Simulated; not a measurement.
All-electron atom: the nobelium ion No2+ in [Xe] 4f14 5d10 5f14 6s1.75 6p6 6d0.25 (fractional occupations, a model configuration). All-electron calculation, Dirac Kohn-Sham, PBE, spin-unpolarised, spherical densities, finite nucleus; open shells are shared between the two j in proportion to 2j + 1; Fermi nuclear charge, rms radius 5.9 fm (estimated from 0.836 A^(1/3) + 0.57 fm). Program: a radial shooting solver on a logarithmic mesh with Libxc functionals.

Unscreened Slater integrals over Kohn-Sham orbitals (hartree). Large and small components are both included.

\begin{tabular}{lr}
integral & value \\ \hline
F0(6d5/2,6d5/2) & 0.33900 \\
F2(6d5/2,6d5/2) & 0.17653 \\
F4(6d5/2,6d5/2) & 0.11567 \\
F0(6d5/2,6d3/2) & 0.34872 \\
F2(6d5/2,6d3/2) & 0.18097 \\
G2(6d5/2,6d3/2) & 0.18045 \\
G4(6d5/2,6d3/2) & 0.11828 \\
F0(6d5/2,5f7/2) & 0.42973 \\
F2(6d5/2,5f7/2) & 0.11944 \\
F4(6d5/2,5f7/2) & 0.059440 \\
G1(6d5/2,5f7/2) & 0.062708 \\
G3(6d5/2,5f7/2) & 0.046408 \\
G5(6d5/2,5f7/2) & 0.034712 \\
F0(6d5/2,5f5/2) & 0.43147 \\
F2(6d5/2,5f5/2) & 0.11533 \\
F4(6d5/2,5f5/2) & 0.056252 \\
G1(6d5/2,5f5/2) & 0.055593 \\
G3(6d5/2,5f5/2) & 0.042165 \\
G5(6d5/2,5f5/2) & 0.031807 \\
F0(6d3/2,6d3/2) & 0.35951 \\
F2(6d3/2,6d3/2) & 0.18691 \\
F0(6d3/2,5f7/2) & 0.45326 \\
F2(6d3/2,5f7/2) & 0.13429 \\
G3(6d3/2,5f7/2) & 0.055583 \\
G5(6d3/2,5f7/2) & 0.041349 \\
F0(6d3/2,5f5/2) & 0.45532 \\
F2(6d3/2,5f5/2) & 0.13002 \\
G1(6d3/2,5f5/2) & 0.068437 \\
G3(6d3/2,5f5/2) & 0.050835 \\
F0(5f7/2,5f7/2) & 0.86168 \\
F2(5f7/2,5f7/2) & 0.42147 \\
F4(5f7/2,5f7/2) & 0.27381 \\
F6(5f7/2,5f7/2) & 0.20065 \\
F0(5f7/2,5f5/2) & 0.87706 \\
F2(5f7/2,5f5/2) & 0.42972 \\
F4(5f7/2,5f5/2) & 0.27948 \\
G2(5f7/2,5f5/2) & 0.42890 \\
G4(5f7/2,5f5/2) & 0.27905 \\
G6(5f7/2,5f5/2) & 0.20464 \\
F0(5f5/2,5f5/2) & 0.89317 \\
F2(5f5/2,5f5/2) & 0.43886 \\
F4(5f5/2,5f5/2) & 0.28586 \\
\end{tabular}

Cost: the run behind this took 0.17 s on one thread (processor not recorded).
